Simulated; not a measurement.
Reactions of C3H8BCl (`CB(C)CCl`).

Gas-phase electronic energies from the program, PBE0-D4/def2-TZVP geometries. CBS: MP2 limit from def2 TZ/QZ plus the TZ coupled-cluster correction, frozen cores. This one scheme is used for every species. Double bonds are as drawn, so ΔE can hold a change between cis and trans. DFT in def2-TZVPP. B3LYP here is the variant with VWN-RPA as its local correlation; programs differ in this. One conformer a species, not always the lowest. Close contacts that the SMILES don't draw, and that count in the energies: Cl···B 2.32 Å in `CB([SiH3])CCl`; Cl···Al 2.48 Å in `[SiH3][CH2][AlH][CH2]Cl`.

```csv
reaction,CCSD(T)/CBS(def2) (kJ/mol)
`CB(C)CCl` + `N=C(F)[SiH3]` → `CB([SiH3])CCl` + `CC(=N)F`,28
`CB(C)CCl` + `C/C(O)=C\C=S` → `CB(C)C=S` + `C/C(O)=C/CCl`,27
`CB(C)CCl` + H₂S → `CB(S)CCl` + CH₄,?
`CB(C)CCl` + `CC(N)F` → `CB(N)CCl` + `CC(C)F`,-128
`CB(C)CCl` + H₂ → `CB(C)C` + HCl,-84
`CB(C)CCl` + H–F → `CB(F)CCl` + CH₄,-141
`CB(C)CCl` + `[AlH2][CH2][SiH3]` → `[SiH3][CH2][AlH][CH2]Cl` + `CBC`,?
`CB(C)CCl` + `C=C=N` → `C=C=NB(C)C` + `CCl`,-108
`CB(C)CCl` + `[SiH3]Cl` → `CB(C)[SiH2]Cl` + `CCl`,?
`CB(C)CCl` + `C#C[SiH](Cl)OC` → `C#CB(C)CCl` + `CO[SiH](C)Cl`,-14
```

Fill in the missing values. (Estimate.)

Computed: `CB(C)CCl` + H₂S → `CB(S)CCl` + CH₄: -95.4 kJ/mol; `CB(C)CCl` + `[AlH2][CH2][SiH3]` → `[SiH3][CH2][AlH][CH2]Cl` + `CBC`: -3.2 kJ/mol; `CB(C)CCl` + `[SiH3]Cl` → `CB(C)[SiH2]Cl` + `CCl`: +22.5 kJ/mol.

Largest T1 diagnostic: 0.017, for `C/C(O)=C\C=S`.

Wall times of runs on species here (2 to 14 atoms): PBE0-D4/def2-TZVPP single point (29 runs), 0.05 to 15 s each on 2 to 4 threads, plus one NVIDIA H100 GPU for 2 of the runs; PBE0-D4/def2-TZVP vibrational analysis (18 runs), 0.15 s to 3.6 min each on 2 to 4 threads. They ran on various AMD EPYC, Arm Neoverse and Intel Xeon processors (where recorded). Some hosts and some GPUs were shared, and the program was a development build.
